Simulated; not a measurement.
All-electron atom: U IV in [Rn] 5f1 7p2 (not the ground configuration). All-electron calculation, scalar-relativistic Kohn-Sham, BLYP, spin-polarised, spherical densities, point nucleus; open shells are filled with parallel spins first (spin-orbit coupling, left out, can overturn this in heavy ions). Program: a radial shooting solver on a logarithmic mesh with Libxc functionals.

Unscreened Slater integrals over Kohn-Sham orbitals (cm^-1). They are taken over the spin-up orbitals.

\begin{tabular}{lr}
integral & value \\ \hline
F0(7p,7p) & 53923 \\
F2(7p,7p) & 30217 \\
F0(7p,5f) & 68174 \\
F2(7p,5f) & 15761 \\
G2(7p,5f) & 4155.8 \\
G4(7p,5f) & 3867.3 \\
F0(7p,6p) & 65905 \\
F2(7p,6p) & 20316 \\
G0(7p,6p) & 3645.3 \\
G2(7p,6p) & 5248.7 \\
F0(7p,6s) & 67412 \\
G1(7p,6s) & 6630.7 \\
F0(5f,5f) & 155830 \\
F2(5f,5f) & 78750 \\
F4(5f,5f) & 51650 \\
F6(5f,5f) & 37973 \\
F0(5f,6p) & 129390 \\
F2(5f,6p) & 59946 \\
G2(5f,6p) & 40404 \\
G4(5f,6p) & 30120 \\
F0(5f,6s) & 145130 \\
G3(5f,6s) & 47815 \\
F0(6p,6p) & 116420 \\
F2(6p,6p) & 64060 \\
F0(6p,6s) & 125620 \\
G1(6p,6s) & 79436 \\
F0(6s,6s) & 138720 \\
\end{tabular}

Derived for the open shells (J is the average intra-shell exchange parameter used in DFT+U). 5f: F4/F2 = 0.656, F6/F2 = 0.482, J = (286 F2 + 195 F4 + 250 F6)/6435 = 6540 cm^-1. 7p: J = F2/5 = 6043 cm^-1.

Time and hardware: the calculation behind this took 0.41 s of wall time on one thread (processor not recorded).
